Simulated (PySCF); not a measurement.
Computed structure and properties of Nd(Cp)(COT)

System: Nd(Cp)(COT) (singlet in the valence; each metal's 4f electrons, 3 of them, lie in its core potential, out of spins and levels); start: template (Cs). Method: PySCF 2.14.0, RKS PBE, Nd lcecp-1-SVP with ECP49, C def2-SVP, H def2-SVP; non-relativistic Hamiltonian with scalar-relativistic core potentials where named; density fitting; no spin-orbit coupling.

Input of the relaxation:

```python
mol = gto.M(atom='''
Nd     0.00000     0.00000     0.14056
C      1.21000     0.00000     2.48976
C      0.37390     1.15080     2.48976
C     -0.97890     0.71120     2.48976
C     -0.97890    -0.71120     2.48976
C      0.37390    -1.15080     2.48976
H      2.30000     0.00000     2.53976
H      0.71070     2.18740     2.53976
H     -1.86070     1.35190     2.53976
H     -1.86070    -1.35190     2.53976
H      0.71070    -2.18740     2.53976
C      1.85000     0.00000    -1.74634
C      1.30810    -1.30810    -1.74634
C      0.00000    -1.85000    -1.74634
C     -1.30810    -1.30810    -1.74634
C     -1.85000     0.00000    -1.74634
C     -1.30810     1.30810    -1.74634
C      0.00000     1.85000    -1.74634
C      1.30810     1.30810    -1.74634
H      2.94000     0.00000    -1.79634
H      2.07890    -2.07890    -1.79634
H      0.00000    -2.94000    -1.79634
H     -2.07890    -2.07890    -1.79634
H     -2.94000     0.00000    -1.79634
H     -2.07890     2.07890    -1.79634
H      0.00000     2.94000    -1.79634
H      2.07890     2.07890    -1.79634''',
    basis={'Nd': 'lcecp-1-SVP', 'C': 'def2-SVP', 'H': 'def2-SVP'},
    ecp={'Nd': 'lcecp-1-SVP'},
    charge=0, spin=0)
mf = dft.RKS(mol, xc='PBE')
mf.grids.atom_grid = (50, 194)  # f atoms: unpruned, at least (60, 302)
mf = mf.density_fit()  # fitting sets: Nd AutoAux, C def2-universal-JKFIT, H def2-universal-JKFIT
mf.conv_tol = 1e-08; mf.max_cycle = 55
mf.kernel(dm0)  # dm0: converged density of the start geometry
# quasi-Newton relaxation in Cartesian coordinates to a largest gradient under 0.00045 Eh/bohr, steps kept in the point group
```

Run from Python with OMP_NUM_THREADS=8; the lines above give its settings. Where DIIS fails, smearing, a level shift and second-order steps follow.
It took 2.4 min on 8 threads of Arm Neoverse V2, on a shared host, from the converged density of the start.

Course of the relaxation:

| step | energy above end (eV) | largest force component within the symmetry (eV/Å) |
| --- | --- | --- |
| 0 | 0.2428 | 1.319 |
| 1 | 0.1089 | 1.103 |
| 2 | 0.0377 | 0.762 |
| 3 | 0.0185 | 0.560 |
| 4 | 0.0056 | 0.308 |
| 5 | 0.0030 | 0.199 |
| 6 | 0.0009 | 0.085 |
| 7 | 0.0002 | 0.033 |
| 8 | 0.0000 | 0.021 |
| 9 | 0.0000 | 0.015 |

Relaxed geometry (Cs):

```xyz
27

Nd    0.0006    0.0000    0.0585
C     1.2140    0.0000    2.5433
C     0.3750    1.1547    2.5427
C    -0.9824    0.7137    2.5418
C    -0.9824   -0.7137    2.5418
C     0.3750   -1.1547    2.5427
H     2.3126    0.0000    2.5699
H     0.7144    2.1995    2.5691
H    -1.8712    1.3594    2.5669
H    -1.8712   -1.3594    2.5669
H     0.7144   -2.1995    2.5691
C     1.8633    0.0000   -1.8275
C     1.3177   -1.3176   -1.8274
C     0.0001   -1.8632   -1.8269
C    -1.3175   -1.3176   -1.8262
C    -1.8631    0.0000   -1.8263
C    -1.3175    1.3176   -1.8262
C     0.0001    1.8632   -1.8269
C     1.3177    1.3176   -1.8274
H     2.9629    0.0000   -1.7576
H     2.0952   -2.0951   -1.7573
H     0.0001   -2.9628   -1.7563
H    -2.0950   -2.0951   -1.7555
H    -2.9627    0.0000   -1.7552
H    -2.0950    2.0951   -1.7555
H     0.0001    2.9628   -1.7563
H     2.0952    2.0951   -1.7573
```

```tsv
contact	Å
Nd1–C4 (Cp)	2.765
Nd1–C15 (COT)	2.651
```

On the finer grid (75, 302):

```
HOMO                                                          : -4.88 eV
LUMO                                                          : -1.61 eV
Dipole about the centre of mass                               : 1.03 D
Set of Mulliken populations of Nd1 outside the core potential : s 2.23, p 6.33, d 1.85, f 0.06
D3(BJ) dispersion energy (not in the energies)                : -0.871 eV
```

```tsv
atom	Mulliken (e)	Löwdin (e)	spin (e)
Nd1	0.53	0.24	0.00
C2	-0.07	-0.06	0.00
C3	-0.08	-0.06	0.00
C4	-0.07	-0.06	0.00
C5	-0.07	-0.06	0.00
C6	-0.08	-0.06	0.00
H7	0.03	0.05	0.00
H8	0.03	0.05	0.00
H9	0.03	0.05	0.00
H10	0.03	0.05	0.00
H11	0.03	0.05	0.00
C12	-0.06	-0.08	0.00
C13	-0.06	-0.08	0.00
C14	-0.06	-0.08	0.00
C15	-0.06	-0.08	0.00
C16	-0.06	-0.08	0.00
C17	-0.06	-0.08	0.00
C18	-0.06	-0.08	0.00
C19	-0.06	-0.08	0.00
H20	0.03	0.06	0.00
H21	0.03	0.06	0.00
H22	0.03	0.06	0.00
H23	0.03	0.06	0.00
H24	0.03	0.06	0.00
H25	0.03	0.06	0.00
H26	0.03	0.06	0.00
H27	0.03	0.06	0.00
```

The 4f levels lie in the core potential and are missing. Their spin isn't counted.

No frequency check is given here. The steps kept the symmetry Cs of the start, so a lower state may lie off it.

Taking off one Cp (charge -1, singlet; the rest: singlet) in vacuum, both parts rigid, costs 7.92 eV; the small basis without counterpoise inflates it. Most of it is the attraction of opposite charges; other ways to part are cheaper, and one spin state was tried for the rest.

Rigid scan of Cp along the line from its metal, all other atoms held (where the atom bridges, its other bond changes as well):

(distance to the ring centre (Å), energy (eV)): (2.20, 0.631), (2.30, 0.250), (2.40, 0.056), (2.50, 0.000), (2.60, 0.044), (2.70, 0.158), (2.90, 0.512), (3.20, 1.170), (3.60, 2.033), (4.10, 2.931)

Rigid scan of COT along the line from its metal, all other atoms held (where the atom bridges, its other bond changes as well):

distance to the ring centre (Å), energy (eV) and a bar:
```
     1.55      0.715 #######################
     1.65      0.299 #########
     1.75      0.070 ##
     1.85      0.000 
     1.95      0.062 ##
     2.05      0.228 #######
     2.15      0.475 ###############
     2.30      0.951 ##############################
```

One start shape was tried, so this needn't be the lowest isomer.

An lcecp potential fixes the number of 4f electrons, so in runs with it no electron can move into or out of that shell.
